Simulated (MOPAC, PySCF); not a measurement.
C3H2O, SMILES `C#CC=O`, neutral singlet in the gas phase.

Cartesian coordinates (Å):
SMILES: O=CC#C
```xyz
6

C      1.5054    -0.2939     0.1309
C      0.3269    -0.0423     0.1392
C     -1.0933     0.2179     0.1096
O     -1.6366     1.0653     0.7826
H      2.5501    -0.4994     0.1394
H     -1.6639    -0.4242    -0.5859
```
Charge 0, spin multiplicity 1.

All levels are single points at this geometry (TPSSh-D3(BJ)/def2-TZVP); Pople sets use spherical d functions. Orbital energies aren't observables, and empty levels follow the basis.

B3LYP/3-21G in PySCF gives gap (eV) = 5.52.

Estimate the gap (eV) from each of these levels: PBE-D3(BJ)/def2-TZVP in PySCF; TPSSh-D3(BJ)/def2-TZVP in PySCF; B3LYP/6-31G* in PySCF; BP86/6-31G* in PySCF; M06-2X/6-31G* in PySCF; PBE/6-31G* in PySCF; SVWN5/6-31G* in PySCF; HF/3-21G in PySCF; HF/STO-3G in PySCF; PM3 in MOPAC; PM6 in MOPAC; PM7 in MOPAC.


```
level                            gap (eV)
-------------------------------  --------
PBE-D3(BJ)/def2-TZVP in PySCF        3.21
TPSSh-D3(BJ)/def2-TZVP in PySCF      4.60
B3LYP/6-31G* in PySCF                5.55
BP86/6-31G* in PySCF                 3.26
M06-2X/6-31G* in PySCF               8.85
PBE/6-31G* in PySCF                  3.23
SVWN5/6-31G* in PySCF                3.09
HF/3-21G in PySCF                   13.87
HF/STO-3G in PySCF                  15.42
PM3 in MOPAC                        11.11
PM6 in MOPAC                        10.11
PM7 in MOPAC                        10.30
```
